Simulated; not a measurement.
Species: Ce+. Configuration: [Xe] 4f1 5d1 5f1 (not the ground configuration). Calculated with a radial shooting solver on a logarithmic mesh with Libxc functionals: Dirac Kohn-Sham, LDA (Slater exchange, Perdew-Zunger correlation), spin-unpolarised, spherical densities, point nucleus; open shells fill j = l - 1/2 first.

Spin-orbit splittings of the eigenvalues, e(l+1/2) - e(l-1/2), with zeta = 2 splitting/(2l+1) and mean radii in bohr:

| shell | occ. | splitting (eV) | zeta (eV) | <r> j=l-1/2 | <r> j=l+1/2 |
|---|---|---|---|---|---|
| 2p | 6 | 446.0 | 297.4 | 0.08798 | 0.09418 |
| 3p | 6 | 87.61 | 58.40 | 0.2683 | 0.2805 |
| 3d | 10 | 18.83 | 7.533 | 0.2515 | 0.2553 |
| 4p | 6 | 18.95 | 12.64 | 0.6563 | 0.6839 |
| 4d | 10 | 3.318 | 1.327 | 0.7392 | 0.7490 |
| 4f | 1 | 0.3369 | 0.09625 | 1.081 | 1.091 |
| 5p | 6 | 2.832 | 1.888 | 1.692 | 1.773 |
| 5d | 1 | 0.2569 | 0.1028 | 2.560 | 2.600 |
| 5f | 1 | 0.002542 | 0.0007263 | 8.323 | 8.335 |

The run behind this needed 0.23 s of wall time on one thread (processor not recorded).
